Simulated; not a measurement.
Nudged elastic band run: CH$_{6}$BClS

The input (input.yaml):

```yaml
crystal:
  periodic: [false, false, false]
  atoms:
    - { symbol: B, position_ang: [0.131216, 0.092715, 0.22043] }
    - { symbol: Cl, position_ang: [0.217656, -0.828888, 1.813516] }
    - { symbol: C, position_ang: [1.413212, -0.010118, -0.721846] }
    - { symbol: H, position_ang: [1.456149, -1.047604, -1.118243] }
    - { symbol: H, position_ang: [1.366171, 0.662799, -1.60421] }
    - { symbol: H, position_ang: [2.374318, 0.163924, -0.193406] }
    - { symbol: H, position_ang: [-0.978055, 0.052126, -0.296704] }
    - { symbol: S, position_ang: [0.046728, 2.160791, 0.787084] }
    - { symbol: H, position_ang: [1.102043, 2.207028, 1.655134] }
    - { symbol: H, position_ang: [-0.845138, 2.023926, 1.810645] }
basis:
  gaussian: { orbitals: def2-SVP }
hamiltonian:
  xc: pbe
neb:
  order_check: false
  images: 8
  f_tol: 0.03
  max_iterations: 60
  climbing: false
  final_atoms:
    - { symbol: B, position_ang: [0.10492728, 0.90863248, -0.36589889] }
    - { symbol: Cl, position_ang: [-0.37394702, -0.9327443, 2.68199208] }
    - { symbol: C, position_ang: [1.41950159, 0.15736146, -0.74945735] }
    - { symbol: H, position_ang: [1.36018497, -0.85615061, -0.28938908] }
    - { symbol: H, position_ang: [1.47434969, -0.01957721, -1.84438924] }
    - { symbol: H, position_ang: [2.36119135, 0.63021326, -0.40730055] }
    - { symbol: H, position_ang: [-0.9808879, 0.59245982, -0.81358174] }
    - { symbol: S, position_ang: [-0.01677696, 2.28997194, 0.78829792] }
    - { symbol: H, position_ang: [1.30445057, 2.40777113, 1.11895429] }
    - { symbol: H, position_ang: [-0.36869358, 0.29876104, 2.23317257] }
  initial_path:
    images:
      - { positions_ang: [[0.131216, 0.092715, 0.22043], [0.217656, -0.828888, 1.813516], [1.413212, -0.010118, -0.721846], [1.456149, -1.047604, -1.118243], [1.366171, 0.662799, -1.60421], [2.374318, 0.163924, -0.193406], [-0.978055, 0.052126, -0.296704], [0.046728, 2.160791, 0.787084], [1.102043, 2.207028, 1.655134], [-0.845138, 2.023926, 1.810645]] }
      - { positions_ang: [[0.09735965, 0.07955127, 0.16755844], [0.15851518, -0.64622397, 1.89761688], [1.40424023, -0.01115789, -0.73950685], [1.50076656, -1.05293539, -1.08915767], [1.34513872, 0.63032088, -1.64116318], [2.32637587, 0.23347719, -0.1927973], [-0.99251968, 0.06079212, -0.36948753], [0.07238407, 2.14504116, 0.77064892], [1.0126856, 2.17888876, 1.73301968], [-0.6406462, 1.85894487, 1.8156686]] }
      - { positions_ang: [[0.06350331, 0.06638755, 0.11468689], [0.09937436, -0.46355994, 1.98171776], [1.39526846, -0.01219778, -0.7571677], [1.54538412, -1.05826679, -1.06007233], [1.32410644, 0.59784276, -1.67811636], [2.27843373, 0.30303038, -0.19218859], [-1.00698437, 0.06945824, -0.44227105], [0.09804015, 2.12929132, 0.75421384], [0.92332819, 2.15074952, 1.81090537], [-0.4361544, 1.69396374, 1.82069219]] }
      - { positions_ang: [[0.02964696, 0.05322382, 0.06181533], [0.04023354, -0.28089591, 2.06581863], [1.38629669, -0.01323767, -0.77482856], [1.59000168, -1.06359818, -1.030987], [1.30307417, 0.56536465, -1.71506954], [2.2304916, 0.37258357, -0.19157989], [-1.02144905, 0.07812436, -0.51505458], [0.12369622, 2.11354148, 0.73777876], [0.83397079, 2.12261028, 1.88879105], [-0.2316626, 1.52898262, 1.82571579]] }
      - { positions_ang: [[-0.00420938, 0.04006009, 0.00894378], [-0.01890728, -0.09823188, 2.14991951], [1.37732492, -0.01427757, -0.79248941], [1.63461924, -1.06892958, -1.00190166], [1.28204189, 0.53288653, -1.75202272], [2.18254947, 0.44213676, -0.19097119], [-1.03591374, 0.08679048, -0.58783811], [0.1493523, 2.09779164, 0.72134369], [0.74461338, 2.09447104, 1.96667674], [-0.02717079, 1.36400149, 1.83073938]] }
      - { positions_ang: [[-0.00713035, 0.13071759, -0.05620388], [-0.08464095, -0.10977147, 2.24641685], [1.37802376, 0.00433126, -0.79555734], [1.62395657, -1.04765698, -0.90980678], [1.29406174, 0.45706695, -1.77870931], [2.18109095, 0.49394668, -0.21473725], [-1.0362285, 0.14682757, -0.64526897], [0.14229619, 2.11214508, 0.72147857], [0.76710311, 2.11677583, 1.90710121], [0.02576747, 1.17231649, 1.87768689]] }
      - { positions_ang: [[0.02088406, 0.32519631, -0.13362763], [-0.15696747, -0.31551468, 2.35531066], [1.38839322, 0.04258881, -0.78403234], [1.55801367, -0.99978039, -0.75470236], [1.33913373, 0.33790591, -1.79512929], [2.22611605, 0.52801332, -0.26287807], [-1.02239335, 0.25823563, -0.68734716], [0.1025279, 2.15660179, 0.7381834], [0.90143998, 2.18952466, 1.71006448], [-0.07284779, 0.95392763, 1.96655831]] }
      - { positions_ang: [[0.04889846, 0.51967503, -0.21105138], [-0.22929399, -0.52125789, 2.46420446], [1.39876268, 0.08084636, -0.77250734], [1.49207077, -0.95190379, -0.59959793], [1.38420572, 0.21874487, -1.81154927], [2.27114115, 0.56207997, -0.3110189], [-1.0085582, 0.3696437, -0.72942535], [0.06275961, 2.20105851, 0.75488824], [1.03577684, 2.26227348, 1.51302775], [-0.17146305, 0.73553876, 2.05542973]] }
      - { positions_ang: [[0.07691287, 0.71415375, -0.28847514], [-0.3016205, -0.72700109, 2.57309827], [1.40913213, 0.11910391, -0.76098235], [1.42612787, -0.9040272, -0.44449351], [1.42927771, 0.09958383, -1.82796926], [2.31616625, 0.59614661, -0.35915972], [-0.99472305, 0.48105176, -0.77150355], [0.02299133, 2.24551522, 0.77159308], [1.1701137, 2.33502231, 1.31599102], [-0.27007831, 0.5171499, 2.14430115]] }
      - { positions_ang: [[0.10492728, 0.90863248, -0.36589889], [-0.37394702, -0.9327443, 2.68199208], [1.41950159, 0.15736146, -0.74945735], [1.36018497, -0.85615061, -0.28938908], [1.47434969, -0.01957721, -1.84438924], [2.36119135, 0.63021326, -0.40730055], [-0.9808879, 0.59245982, -0.81358174], [-0.01677696, 2.28997194, 0.78829792], [1.30445057, 2.40777113, 1.11895429], [-0.36869358, 0.29876104, 2.23317257]] }
```

Launched with:

```bash
$ dft run input.yaml --threads 2 --pin off --max-ram 3072MiB --backend cpu --events-out ev --progress --plain --runs-dir out
```

Output, in part (warnings, iteration lines, the closing report on the highest movable image, with atoms numbered from 0):

```
NEB end point (image 0): max|allowed force component| = 1.443e-2 eV/Å (the criterion of neb.relax_end_points is 1.000e-2)
NEB end point (image 9): max|allowed force component| = 1.228e-2 eV/Å (the criterion of neb.relax_end_points is 1.000e-2)
NEB iter   1: max|band force component| = 5.271e0 eV/Å  barrier→ = 3.7051 eV  barrier← = 3.5692 eV  Δτ_max = 0.2000 Å  (268 SCF iters)
NEB iter   2: max|band force component| = 2.419e0 eV/Å  barrier→ = 2.0710 eV  barrier← = 1.9351 eV  Δτ_max = 0.2000 Å  (257 SCF iters)
NEB iter   3: max|band force component| = 1.133e0 eV/Å  barrier→ = 1.0408 eV  barrier← = 0.9049 eV  Δτ_max = 0.2000 Å  (232 SCF iters)
NEB iter   4: max|band force component| = 8.550e-1 eV/Å  barrier→ = 0.7164 eV  barrier← = 0.5805 eV  Δτ_max = 0.1997 Å  (236 SCF iters)
NEB iter   5: max|band force component| = 9.799e-1 eV/Å  barrier→ = 0.6790 eV  barrier← = 0.5431 eV  Δτ_max = 0.1008 Å  (230 SCF iters)
NEB iter   6: max|band force component| = 6.443e-1 eV/Å  barrier→ = 0.5675 eV  barrier← = 0.4316 eV  Δτ_max = 0.0995 Å  (219 SCF iters)
NEB iter   7: max|band force component| = 4.135e-1 eV/Å  barrier→ = 0.5148 eV  barrier← = 0.3788 eV  Δτ_max = 0.1003 Å  (218 SCF iters)
NEB iter   8: max|band force component| = 3.856e-1 eV/Å  barrier→ = 0.5078 eV  barrier← = 0.3718 eV  Δτ_max = 0.1003 Å  (217 SCF iters)
NEB iter   9: max|band force component| = 1.263e-1 eV/Å  barrier→ = 0.4865 eV  barrier← = 0.3506 eV  Δτ_max = 0.0783 Å  (215 SCF iters)
NEB iter  10: max|band force component| = 1.320e-1 eV/Å  barrier→ = 0.4942 eV  barrier← = 0.3582 eV  Δτ_max = 0.0396 Å  (219 SCF iters)
NEB iter  11: max|band force component| = 1.811e-1 eV/Å  barrier→ = 0.4952 eV  barrier← = 0.3592 eV  Δτ_max = 0.0197 Å  (215 SCF iters)
NEB iter  12: max|band force component| = 5.945e-2 eV/Å  barrier→ = 0.4934 eV  barrier← = 0.3574 eV  Δτ_max = 0.0141 Å  (199 SCF iters)
NEB iter  13: max|band force component| = 2.414e-2 eV/Å  barrier→ = 0.4949 eV  barrier← = 0.3590 eV  Δτ_max = 0.0000 Å  (409 SCF iters)
Total energy: -25148.40950580 eV, -924.1870031341 hartree
Atom 0 at     0.015237     0.380472     0.074879 Å, force    -0.004330    -0.230161     0.148629 eV/Å
Atom 1 at    -0.084595    -0.625320     1.930138 Å, force     0.035113    -0.017799    -0.255807 eV/Å
Atom 2 at     1.385200     0.056299    -0.640549 Å, force    -0.006839    -0.011619     0.005278 eV/Å
Atom 3 at     1.426035    -1.023838    -0.891472 Å, force     0.039473    -0.011667    -0.025124 eV/Å
Atom 4 at     1.478600     0.614219    -1.598027 Å, force    -0.046020     0.014275     0.023073 eV/Å
Atom 5 at     2.277648     0.291712    -0.023686 Å, force    -0.001314    -0.019150     0.003643 eV/Å
Atom 6 at    -1.063004     0.160684    -0.439534 Å, force    -0.002314    -0.015721    -0.002874 eV/Å
Atom 7 at    -0.142885     2.195028     0.894506 Å, force    -0.016561    -0.042849     0.121815 eV/Å
Atom 8 at     1.189015     2.421600     1.094102 Å, force    -0.000158    -0.019384     0.054027 eV/Å
Atom 9 at    -0.196951     1.005842     1.952042 Å, force     0.002950     0.354075    -0.072660 eV/Å
Dipole moment:     0.254622     0.352782     0.012609 e Å
```

It converged. No image climbed, so the highest image needn't sit at the top of the path. The orbitals stay closed-shell, which can raise the energy where a bond breaks towards radicals; this wasn't checked here.

Final band (atoms are numbered from 1 in the order of the input):

| image | path coordinate (Å) | energy (eV) | B1–Cl2 (Å) | S8–H10 (Å) | Cl2–H10 (Å) |
| --- | --- | --- | --- | --- | --- |
| 0 | 0.00 | 0.00 | 1.84 | 1.36 | 3.04 |
| 1 | 0.46 | 0.02 | 1.84 | 1.36 | 2.88 |
| 2 | 0.91 | 0.06 | 1.85 | 1.36 | 2.61 |
| 3 | 1.37 | 0.19 | 1.91 | 1.39 | 2.12 |
| 4 | 1.82 | 0.49 | 2.11 | 1.59 | 1.64 |
| 5 | 2.28 | 0.42 | 2.52 | 1.98 | 1.37 |
| 6 | 2.73 | 0.22 | 2.98 | 2.26 | 1.32 |
| 7 | 3.19 | 0.15 | 3.38 | 2.43 | 1.31 |
| 8 | 3.64 | 0.14 | 3.55 | 2.47 | 1.31 |
| 9 | 4.10 | 0.14 | 3.59 | 2.49 | 1.31 |

Run time: 3.3 min on 2 threads of Intel(R) Xeon(R) Platinum 8259CL CPU @ 2.50GHz (Skylake/Cascade Lake) (shared host), peak memory 0.16 GiB.
